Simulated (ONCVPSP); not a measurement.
## Np (Z = 93) ONCV: all-electron and pseudo phase curves

| Quantity | Value |
| --- | --- |
| Element | neptunium (Np) |
| Generator | ONCVPSP 4.0.1 |
| Type | optimised norm-conserving Vanderbilt (ONCV) |
| Functional | PBE |
| Relativity | fully relativistic |
| Frozen core | [Xe] 4f14 5d10 |
| Valence charge | 15 |
| Reference configuration | 5f4 6s2 6p6 6d1 7s1.5 (charge +0.5) |
| Partial waves | 6s+7s: rc 2.50 bohr, ncon 4, nbas 8, qcut 4.6 1/bohr, 2 projectors; 6p: rc 2.00 bohr, ncon 4, nbas 8, qcut 4.2 1/bohr, 2 projectors, debl 3.3 Ha; 6d: rc 4.00 bohr, ncon 3, nbas 8, qcut 4.7 1/bohr, 2 projectors, debl 2.8 Ha; 5f: rc 1.80 bohr, ncon 3, nbas 8, qcut 8.8 1/bohr, 2 projectors, debl 1.2 Ha |
| Local potential | polynomial inside 1.55 bohr (lpopt 5, dvloc0 3 Ha) |
| Core correction | Teter function fitted to the true core (icmod 2), fcfact 0.45 |

Open shells are filled in proportion to 2j + 1.

The phase is arctan(r·R′/R) of the radial function R(r), unwrapped; energies in Ha, scanned from -3 to 5 Ha. A pole is an energy at which the radial function vanishes at the test radius. The pseudo phase is shifted by a multiple of π to meet the all-electron one at the reference energy, and phase errors are pseudo minus all-electron; the curves can meet again beyond the range given. Levels narrower than the energy grid can be missing from the lists of poles.

For each channel, where are the poles, and over which energies does the pseudopotential scatter like the atom?

```tsv
channel	radius (bohr)	reference energy (Ha)	poles, all-electron	poles, pseudo	unbroken range about the reference energy with phases within 0.05 rad	phase error 1 Ha above the reference energy (rad)
s	2.54	-0.25	-1.82, 2.42	-1.82, 1.58, 2.67	below 1.5	-0.007
p3/2	2.03	-0.90	0.44	0.44	below 3.5	-0.000
p1/2	2.03	-1.26	-0.39	-0.39	the whole range	-0.000
d5/2	4.07	-0.17	-0.04, 1.36, 3.63	-0.04, 1.33, 3.52	below 0.4	-0.017
d3/2	4.07	-0.20	-0.08, 1.30, 3.54	-0.08, 1.28, 3.47	below 0.4	-0.011
f7/2	1.83	-0.24	0.36	0.36	the whole range	+0.000
f5/2	1.83	-0.28	0.29	0.29	the whole range	+0.000
```

Note: no bound ghost flagged; GHOST(+) flagged for s at 42.5 eV, p3/2 at 166.7 eV, p1/2 at 178.6 eV.

Phases in the f7/2 channel:

```csv
E (Ha),all-electron,pseudo
-2.98,1.270,1.271
-2.54,1.232,1.232
-2.10,1.174,1.174
-1.66,1.075,1.075
-1.22,0.860,0.860
-0.78,0.167,0.167
-0.34,-1.034,-1.034
0.10,-1.455,-1.455
0.54,-1.631,-1.631
0.98,-1.755,-1.755
1.42,-1.886,-1.886
1.86,-2.081,-2.081
2.30,-2.478,-2.473
2.74,-3.293,-3.276
3.18,-3.983,-3.968
3.62,-4.284,-4.273
4.06,-4.431,-4.421
4.50,-4.517,-4.508
4.94,-4.575,-4.565
```

The phases are scanned on a grid, which can step over a narrow ghost, so a range of agreement may be shorter than given.

Timing: the ONCVPSP run behind this took 14 s of wall time on one thread (processor not recorded).
